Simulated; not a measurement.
`CO[SiH2][BH][AlH2]` + `[CH3][GeH3]` → `[CH3][GeH2][BH][AlH2]` + `CO[SiH3]`  (formal exchange of groups at a B–Si bond)

Computed with an electronic-structure code on PBE0-D4/def2-TZVP structures; ΔE is electronic, products minus reactants. CCSD(T)/CBS is the MP2 limit (def2-TZVPP, def2-QZVPP) plus CCSD(T) − MP2 in def2-TZVPP, frozen cores. For Ge outer-core shells are correlated without core-valence functions, which leaves a few kJ/mol of doubt a bond. Scalar relativity is left out up to krypton. One conformer a species, not always the lowest.

```json
{"species": "`CO[SiH2][BH][AlH2]`", "CCSD/CBS(def2) energy (Eh)": "-673.85881"}
{"species": "`[CH3][GeH3]`", "CCSD/CBS(def2) energy (Eh)": "-2117.75119"}
{"species": "`[CH3][GeH2][BH][AlH2]`", "CCSD/CBS(def2) energy (Eh)": "-2385.70371"}
{"species": "`CO[SiH3]`", "CCSD/CBS(def2) energy (Eh)": "-405.91068"}
```

**Question.** Work out ΔE.

**Answer.** ΔE = (-2385.70371) + (-405.91068) − (-673.85881) − (-2117.75119) = -0.00439 Eh = -11.5 kJ/mol. CCSD(T)/CBS gives -11.2 kJ/mol.

Largest T1 diagnostic among the species: 0.013.

Wall times of runs on species here (8 to 13 atoms): PBE0-D4/def2-TZVPP single point (4 runs), 2.6 to 4.4 s each; CCSD(T)/def2-TZVPP single point (4 runs), 32 s to 3.9 min each. They ran on 2 to 4 threads of Arm Neoverse V1 (where recorded). Some hosts were shared with other jobs. The program was a development build.
